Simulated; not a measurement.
Trend from Tl3+ to U3+: ionisation energy by Delta-SCF between NIST ground configurations, and size. Method: scalar-relativistic Kohn-Sham, BLYP, spin-polarised, spherical densities, point nucleus; open shells are filled with parallel spins first (spin-orbit coupling, left out, can overturn this in heavy ions); computed with a radial shooting solver on a logarithmic mesh with Libxc functionals.

species,configuration,IE (eV),NIST (eV),kind,-e(HOMO) (eV),outermost,<r> outermost (bohr),r at 0.001 e/bohr^3 (bohr)
Tl3+,[Xe] 4f14 5d10,51.441,51.14,exp.,44.167 (5d),5d,1.34,3.22
Pb3+,[Xe] 4f14 5d10 6s1,43.073,42.333,exp.,37.984 (6s),6s,2.10,3.39
Bi3+,[Hg],45.244,45.4,exp.,40.027 (6s),6s,2.02,3.47
Po3+,[Hg] 6p1,34.886,36,theory,30.371 (6p),6p,2.37,3.69
At3+,[Hg] 6p2,37.637,39.650,semi-emp.,32.879 (6p),6p,2.26,3.76
Rn3+,[Hg] 6p3,40.288,37,theory,35.311 (6p),6p,2.16,3.77
Fr3+,[Hg] 6p4,40.846,39,theory,35.877 (6p),6p,2.09,3.77
Ra3+,[Hg] 6p5,43.640,41,theory,38.475 (6p),6p,2.00,3.74
Ac3+,[Rn],46.401,45,semi-emp.,41.023 (6p),6p,1.93,3.70
Th3+,[Rn] 5f1,29.200,28.65,exp.,22.735 (5f),6p,1.88,3.69
Pa3+,[Rn] 5f2,31.203,30.9,semi-emp.,24.531 (5f),6p,1.83,3.65
U3+,[Rn] 5f3,33.068,37,exp.,26.191 (5f),6p,1.80,3.61

Reference values: NIST Atomic Spectra Database (exp. = measured, semi-emp. = semi-empirical, theory = theoretical value adopted there). Open shells are spherical and high-spin; term and fine-structure splittings are not resolved. Spin-orbit splitting is averaged out at the scalar-relativistic level.

Cost: 24 timed runs behind this needed 0.37 to 0.47 s of wall time each (median 0.42 s), on one thread (processor not recorded).
